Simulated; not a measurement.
PBE against CCSD(T) for LiCl. Each level is taken at its own relaxed geometries (where no basis is named, def2-TZVP; correlated levels with the program's default frozen cores; DFT functionals carry a dispersion term only where D3 is named; B3LYP without a tag has the VWN-RPA local term).

The structure compared is the lowest at CCSD(T) among those that both levels reach and that pass the checks made (modes over 15 cm⁻¹, clear bonding, no singlet with degenerate open orbitals and, where defined, T1 under 0.022 for singlets or 0.03 for open shells and <S²> within 0.1 of the pure value). Its geometry at CCSD(T):

```xyz
2

Li    -0.6251    -0.5518    -0.5764
Cl     0.6251     0.5518     0.5764
```
Charge 0, spin multiplicity 1.

```csv
quantity,B3LYP/6-31G*,PBE,r2SCAN,B3LYP (VWN5),PBE0,MP2/6-31G*,CCSD(T),PBE − CCSD(T)
mean Cl–Li bond of the singlet (Å),2.055,2.020,2.025,2.017,2.014,2.065,2.027,-0.007
highest mode of the singlet (cm⁻¹),632,645,647,650,656,636,651,-5
```

Singlets are restricted at MP2/6-31G*. Singlets are unrestricted at B3LYP/6-31G*, PBE, r2SCAN, B3LYP (VWN5), PBE0, CCSD(T). CCSD(T) started from a stationary point reached with PBE0/def2-TZVP. Multiplicity 3 is left out (a loose contact at CCSD(T)). Multiplicity 5 is left out (unconverged or unlike at the two levels, or too high above the lowest end found). 

CCSD(T) is a level with limits of its own, so these are differences from it and not errors. Differences are taken before rounding.
MP2/6-31G*, CCSD(T): Frozen core orbitals: 5, fewer than the noble-gas cores hold.
Bonds are judged by distance (1.2 times the sum of covalent radii, 1.32 for bridging hydrogen, 1.5 where pieces are held stiffly; atoms across a flat four-ring of two O, N, S or halogen bridges, and doubly bridged s-block atoms, are not joined).
